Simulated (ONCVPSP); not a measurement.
# Which change was made? (Ra, ONCV)

```
Element                 : radium (Ra)
Generator               : ONCVPSP 4.0.1
Type                    : optimised norm-conserving Vanderbilt (ONCV)
Functional              : PBE
Relativity              : scalar-relativistic
Frozen core             : [Xe] 4f14 5d10
Valence charge          : 10
Reference configuration : 6s2 6p6 (charge +2)
Partial waves           : 6s: rc 2.25 bohr, ncon 4, nbas 8, qcut 4 1/bohr, 2 projectors, debl 3.8 Ha; 6p: rc 2.25 bohr, ncon 4, nbas 7, qcut 2.9 1/bohr, 2 projectors, debl 2.7 Ha; d scattering state at 0.13 Ha: rc 1.90 bohr, ncon 4, nbas 8, qcut 5.1 1/bohr, 3 projectors, debl 0.9 Ha
Local potential         : polynomial inside 1.75 bohr (lpopt 5, dvloc0 4 Ha)
Core correction         : Teter function, fcfact 2.5, rcfact 1.05
```

In the d channel the program set the typed energies aside and used 0.050, 0.950, 1.850 Ha.

Cutoffs, loose and tight: the cutoffs (Ha) at which the residual kinetic energy of the hardest occupied pseudo-wave falls to 1 and 0.1 mHa per electron. They do not see the model core or the augmentation charge, which bear on the density cutoff. Test errors are all-electron minus pseudo excitation energies from the reference, over the configurations 6s2 6p6 7s2; 6s2 6p6 7s1; 6s2 6p6 7s1.5; 6s2 6p6 6d1 7s1; variants that change the core or the reference have their own tests. The largest error is taken over the tests solved by every variant that gives reliable tests at all, those not shown here included: 6s2 6p6 7s1; 6s2 6p6 7s1.5; 6s2 6p6 7s2.

The base gives: outcome: generated, projector energies reset by the program; cutoff, loose: 24 Ha; cutoff, tight: 30 Ha; bound ghosts: d; GHOST(+) flags above zero: s; largest test error (meV): +21.

Q: After one change the result is: outcome: failed: optimize: ERROR ps0norm > uunorm, code will stop. Which change was it?
A. d: rc 2.56
B. d: rc 1.66; local potential polynomial inside 1.66 bohr (lpopt 5, dvloc0 4 Ha)
C. d: rc 1.52; local potential polynomial inside 1.52 bohr (lpopt 5, dvloc0 4 Ha)

A: C. The others give: d: rc 2.56 → outcome: generated, projector energies reset by the program; cutoff, loose: 24 Ha; cutoff, tight: 30 Ha; bound ghosts: none; GHOST(+) flags above zero: s, d; largest test error (meV): +21 | d: rc 1.66; local potential polynomial inside 1.66 bohr (lpopt 5, dvloc0 4 Ha) → outcome: failed: ERROR pspot: first pseudo wave function has node, program will stop.

Timing: 4 timed runs behind this (2 unconverged or failed) lasted 1.1 to 4.9 s of wall time each, on one thread (processor not recorded).
